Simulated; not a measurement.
Charge is removed step by step from the 6s1/2 level of Es, starting from [Rn] 5f11 7s2. All-electron calculation, Dirac Kohn-Sham, PBE, spin-unpolarised, spherical densities, finite nucleus; open shells fill j = l - 1/2 first; Fermi nuclear charge, rms radius 5.85 fm (estimated from 0.836 A^(1/3) + 0.57 fm). Program: a radial shooting solver on a logarithmic mesh with Libxc functionals.

| removed (e) | E - E(0) (eV) | eigenvalue (eV) | E minus straight line (eV) |
|---|---|---|---|
| 0 | 0.000 | -57.486 | 0.000 |
| 0.125 | 7.270 | -58.845 | -0.632 |
| 0.25 | 14.713 | -60.243 | -1.093 |
| 0.375 | 22.332 | -61.677 | -1.376 |
| 0.5 | 30.133 | -63.143 | -1.477 |
| 0.625 | 38.119 | -64.638 | -1.394 |
| 0.75 | 46.294 | -66.160 | -1.122 |
| 0.875 | 54.660 | -67.707 | -0.659 |
| 1 | 63.222 | -69.277 | 0.000 |

Removing the whole electron costs 63.222 eV by Delta-SCF, against 57.486 eV from minus the eigenvalue at the starting occupation. Slater's transition state (half an electron removed) gives 63.143 eV. Integrating minus the eigenvalue over the occupation (Janak's theorem) gives 63.222 eV. The mean slope of the eigenvalue, de/dn, is 11.8 eV per electron.

Timing: 9 timed runs behind this took 0.28 to 0.55 s of wall time each (median 0.3 s), on one thread (processor not recorded).
